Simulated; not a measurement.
A set of 12 reactions (isomerisation), with CCSD(T)/CBS values in kJ/mol:

```tsv
reaction	ΔE
`N=CB[SiH3]` → `B1CN[SiH2]1`	-63.1
`C#CC#CC` → `C=C=C1C=C1`	134.0
`C/C(C=O)=C\Cl` → `C=C(Cl)C(C)=O`	0.8
`C=C=C[SiH2][SiH3]` → `C#C[SiH2]C[SiH3]`	-55.1
`B[SiH](C)CF` → `CC([SiH3])BF`	-251.3
`CC([SiH3])=C=N` → `C[SiH](C)C#N`	-198.5
`[TeH]C1=NC1` → `NC#C[TeH]`	-18.2
`CC[SiH](O)[SiH3]` → `CO[SiH2]C[SiH3]`	33.7
`CN(C)[Si]N` → `C/N=C/N[SiH3]`	54.8
`CC1OB1O` → `BC(=O)CO`	262.9
`IC1C[SiH2]O1` → `C=C[SiH](O)I`	-179.3
`[CH3][GeH2][CH]=O` → `[GeH3][CH]1CO1`	105.1
```

Program: an electronic-structure code. Geometries: PBE0-D4/def2-TZVP. ΔE: electronic, gas phase. CCSD(T)/CBS is the MP2 limit (def2-TZVPP, def2-QZVPP) plus CCSD(T) − MP2 in def2-TZVPP, frozen cores. Double bonds are as drawn, so ΔE can hold a change between cis and trans. Functionals use def2-TZVPP. B3LYP here is the variant with VWN-RPA as its local correlation; programs differ in this. Elements past krypton have def2 core potentials. For Ge, I, Te outer-core shells are correlated without core-valence functions, which leaves a few kJ/mol of doubt a bond. Scalar relativity is left out up to krypton. Each species was taken in one conformer, which may not be the lowest. Close contacts that the SMILES don't draw, and that count in the energies: O···B 1.73 Å in `BC(=O)CO`.

**Question.** Give the mean, mean absolute and largest difference (level minus CCSD(T)/CBS, kJ/mol) for: PBE-D4, r2SCAN-D4, PBE0-D4, ωB97X-V, ωB97M-V, PBE, r2SCAN, PBE0, B3LYP, SCS-MP2/def2-TZVPP, CCSD(T)/def2-TZVPP, HF/def2-QZVPP, MP2/CBS(def2), CCSD/CBS(def2). (An estimate is asked.)

**Answer.** The calculation gave: 
```
             level  mean  mean absolute  largest
            PBE-D4   8.2           16.3     42.8
         r2SCAN-D4   3.4            9.7     27.9
           PBE0-D4   3.6           13.4     32.6
           ωB97X-V  -0.6           10.3    -27.2
           ωB97M-V  -1.3            5.1    -18.6
               PBE   8.2           16.3     43.3
            r2SCAN   3.4            9.7     27.7
              PBE0   3.6           13.1     32.9
             B3LYP   4.5           10.7     26.0
SCS-MP2/def2-TZVPP  -1.2            7.4     18.7
CCSD(T)/def2-TZVPP   1.1            3.3      8.3
     HF/def2-QZVPP  -5.8           12.8    -31.3
     MP2/CBS(def2)  -2.3            8.3    -18.6
    CCSD/CBS(def2)  -1.2            1.9     -5.0
```

The largest T1 diagnostic in the set is 0.014, for `BC(=O)CO` (customary mark 0.02).

CCSD(T)/CBS is a level of theory with its own doubt, and the functionals carry their triple-zeta basis error, so these figures describe this set and don't rank the functionals.

Wall times of runs on species here (7 to 15 atoms): PBE-D4/def2-TZVPP single point (24 runs), 1.1 to 7.5 s each on 2 to 4 threads, plus one NVIDIA H100 GPU for 2 of the runs; wB97X-V/def2-TZVPP single point (24 runs), 2.5 to 16 s each on 2 to 4 threads, plus one NVIDIA H100 GPU for 2 of the runs; MP2/def2-QZVPP single point (24 runs), 3.8 to 45 s each on 2 to 4 threads, plus one NVIDIA H100 GPU for 2 of the runs; CCSD(T)/def2-TZVPP single point (24 runs), 4.4 s to 5.3 min each on 2 to 4 threads, plus one NVIDIA H100 GPU for 2 of the runs. They ran on various AMD EPYC, Arm Neoverse and Intel Xeon processors (where recorded). Some hosts and some GPUs were shared, so the times are rough. The program was a development build.
